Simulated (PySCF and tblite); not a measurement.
The numbers below are computed, except where a source is named.
System: C5H8OS, numbered as in [CH3:1][C:2](=[O:3])/[CH:4]=[C:5](\[CH3:6])[SH:7].

Motion: rotation about the C2–C4 bond (torsion C1–C2–C4–C5 from -180° to -28°, rising). GFN2-xTB gives an electronic barrier of 6.6 kcal/mol and a reaction energy of 5.7 kcal/mol.

BP86/pcSseg-1 + D3(BJ) on GFN2-xTB geometries gives 9.0 kcal/mol and k(298 K) = 6.3×10⁶ s⁻¹.

Problem. What does BP86/pcSseg-1 + D3(BJ), IEF-PCM dimethylsulfoxide give on GFN2-xTB geometries?

Solution. A barrier of 7.9 kcal/mol, 1.1 below the first DFT barrier (from unrounded values), a reaction energy of 3.2 kcal/mol and, with GFN2-xTB thermal terms, ΔG‡(298 K) = 7.5 kcal/mol and k = 3.8×10⁷ s⁻¹ (2 equivalent paths).

Programs: tblite and PySCF.

Cost: the run behind this (15 atoms in its input) took 2.4 min of wall time on one thread of Arm Neoverse V1, with a peak memory of 0.71 GiB. The host was shared, so the time is rough.
